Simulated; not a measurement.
C$_{3}$ClGeN$_{3}$, SMILES `N#[C][Ge]([Cl])([C]#N)[C]#N` at its PBE0-D4/def2-TZVP geometry, where that method's forces vanish. Charge 0, multiplicity 1.

```
atom   x (Å)   y (Å)   z (Å)
  N1   1.126  -2.178  -1.633
  C2   0.807  -1.285  -0.982
 Ge3   0.297   0.196   0.093
 Cl4   1.995   1.316   0.626
  C5  -0.574  -0.446   1.655
  N6  -1.093  -0.830   2.607
  C7  -0.916   1.281  -0.887
  N8  -1.643   1.947  -1.479
```

(1) For each bond, give half the difference of the two atoms' forces along it (eV/Å; positive pushes the atoms apart) under PBE-D4, r2SCAN-D4, B3LYP-D4, ωB97M-V in def2-TZVPP. (An estimate is asked.)

Results:

(1) Computed: 
```
   bond  length (Å)  PBE-D4  r2SCAN-D4  B3LYP-D4  ωB97M-V
  N1–C2       1.150    1.49       0.59     -0.01    -0.27
 C2–Ge3       1.900   -0.71      -0.30      0.01     0.15
Ge3–Cl4       2.103    0.30       0.07      0.26    -0.02
 Ge3–C5       1.900   -0.71      -0.30      0.01     0.15
 Ge3–C7       1.900   -0.71      -0.30      0.01     0.15
  C5–N6       1.150    1.49       0.59     -0.01    -0.27
  C7–N8       1.150    1.49       0.59     -0.01    -0.27
```

B3LYP here is the variant with VWN-RPA as its local correlation; programs differ in this.

Wall-clock times of runs on this molecule (8 atoms): PBE-D4/def2-TZVPP single point, 3.7 s; r2SCAN-D4/def2-TZVPP single point, 8 s; wB97M-V/def2-TZVPP single point, 19 s; PBE0-D4/def2-TZVP vibrational analysis, 3.9 min. They ran on 4 threads of Arm Neoverse V2. The hosts were shared, so the times are rough. The program was a development build.
